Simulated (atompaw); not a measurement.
## bromine (Br) PAW (atompaw): all-electron and pseudo phase curves

bromine, PAW, made with atompaw 4.2.0.5 (PBE, scalar-relativistic). Core [Ar], reference 3d10 4s2 4p4.5 (charge +0.5). Waves: 4s (bound): rc 1.65 bohr; 4s channel at 0.95 Ry: rc 1.30 bohr; 4p (bound): rc 1.65 bohr; 4p channel at 0.95 Ry: rc 1.65 bohr; 3d (bound): rc 0.50 bohr; 3d channel at -4.7 Ry: rc 0.50 bohr. Local part: troulliermartins scheme with l = 3 at 0 Ry, radius 1.55 bohr. Core correction: smooth core density matched at 1.60 bohr. Augmentation charge: sinc compensation charge, radius 1.25 bohr; PAW radius 1.65 bohr; waves and projectors: custom rrkj vanderbiltortho.

The phase is arctan(r·u′/u) with u = r·R(r), unwrapped; energies in Ry, scanned from -7 to 5 Ry. A pole is an energy at which the radial function vanishes at the test radius. The pseudo phase is shifted by a multiple of π to meet the all-electron one at the reference energy, and phase errors are pseudo minus all-electron; the curves can meet again beyond the range given. Levels narrower than the energy grid can be missing from the lists of poles.

```json
{"channel": "s", "radius (bohr)": "1.66", "reference energy (Ry)": "-1.84", "poles, all-electron": "2.34", "poles, pseudo": "2.33, 2.62", "unbroken range about the reference energy with phases within 0.05 rad": "below 2.6", "phase error 1 Ry above the reference energy (rad)": "-0.000"}
{"channel": "p", "radius (bohr)": "1.66", "reference energy (Ry)": "-0.92", "poles, all-electron": "4.35", "poles, pseudo": "4.32", "unbroken range about the reference energy with phases within 0.05 rad": "the whole range", "phase error 1 Ry above the reference energy (rad)": "-0.000"}
{"channel": "d", "radius (bohr)": "1.66", "reference energy (Ry)": "-5.30", "poles, all-electron": "-5.19", "poles, pseudo": "-5.19", "unbroken range about the reference energy with phases within 0.05 rad": "the whole range", "phase error 1 Ry above the reference energy (rad)": "+0.000"}
```

Phases in the d channel:

```csv
E (Ry),all-electron,pseudo
-7.00,1.315,1.315
-6.76,1.306,1.306
-6.52,1.294,1.294
-6.28,1.278,1.278
-6.04,1.253,1.254
-5.80,1.205,1.205
-5.56,1.042,1.042
-5.32,-1.165,-1.164
-5.08,-1.669,-1.669
-4.84,-1.746,-1.746
-4.60,-1.780,-1.780
-4.36,-1.802,-1.802
-4.12,-1.819,-1.819
-3.88,-1.833,-1.833
-3.64,-1.846,-1.846
-3.40,-1.858,-1.858
-3.16,-1.871,-1.871
-2.92,-1.884,-1.884
-2.68,-1.897,-1.897
-2.44,-1.912,-1.912
-2.20,-1.927,-1.927
-1.96,-1.944,-1.944
-1.72,-1.963,-1.963
-1.48,-1.984,-1.984
-1.24,-2.007,-2.007
-1.00,-2.034,-2.033
-0.76,-2.064,-2.064
-0.52,-2.100,-2.099
-0.28,-2.142,-2.140
-0.04,-2.191,-2.189
0.20,-2.251,-2.247
0.44,-2.324,-2.319
0.68,-2.414,-2.407
0.92,-2.527,-2.517
1.16,-2.668,-2.655
1.40,-2.842,-2.823
1.64,-3.048,-3.023
1.88,-3.274,-3.245
2.12,-3.500,-3.469
2.36,-3.706,-3.675
2.60,-3.880,-3.852
2.84,-4.021,-3.995
3.08,-4.133,-4.111
3.32,-4.224,-4.204
3.56,-4.297,-4.279
3.80,-4.357,-4.341
4.04,-4.407,-4.392
4.28,-4.449,-4.435
4.52,-4.484,-4.471
4.76,-4.515,-4.503
5.00,-4.543,-4.530
```

The atompaw run behind this took 3.7 s of wall time on one thread (processor not recorded).
